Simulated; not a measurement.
Values are calculated unless marked as measured or tabulated.
Species: the americium ion Am+. Configuration: [Rn] 5f7 7s1 (the NIST ground configuration). Code: a radial shooting solver on a logarithmic mesh with Libxc functionals. Model: scalar-relativistic Kohn-Sham, OLYP, spin-unpolarised, spherical densities, point nucleus.

Unscreened Slater integrals over Kohn-Sham orbitals (eV). Empty in this configuration: 6d.

integral     value
F0(7s,7s)   6.4706
F0(7s,5f)   8.1774
G3(7s,5f)  0.54283
F0(7s,6p)   7.9732
G1(7s,6p)  0.78820
F0(7s,6s)   8.1563
G0(7s,6s)  0.30621
F0(7s,6d)   7.0278
G2(7s,6d)   2.8670
F0(5f,5f)   18.866
F2(5f,5f)   9.1429
F4(5f,5f)   5.8947
F6(5f,5f)   4.3012
F0(5f,6p)   15.644
F2(5f,6p)   7.0381
G2(5f,6p)   4.9462
G4(5f,6p)   3.5803
F0(5f,6s)   18.050
G3(5f,6s)   5.8343
F0(5f,6d)   10.185
F2(5f,6d)   3.1415
F4(5f,6d)   1.6518
G1(5f,6d)   2.0110
G3(5f,6d)   1.4195
G5(5f,6d)   1.0449
F0(6p,6p)   14.150
F2(6p,6p)   7.7217
F0(6p,6s)   15.550
G1(6p,6s)   9.5633
F0(6p,6d)   9.8335
F2(6p,6d)   4.2505
G1(6p,6d)   4.3860
G3(6p,6d)   2.7222
F0(6s,6s)   17.681
F0(6s,6d)   10.203
G2(6s,6d)   1.9621
F0(6d,6d)   8.0152
F2(6d,6d)   4.0628
F4(6d,6d)   2.6379

Derived for the open shells (J is the average intra-shell exchange parameter used in DFT+U). 5f: F4/F2 = 0.645, F6/F2 = 0.470, J = (286 F2 + 195 F4 + 250 F6)/6435 = 0.7521 eV.

Time and hardware: the calculation behind this took 0.36 s of wall time on one thread (processor not recorded).
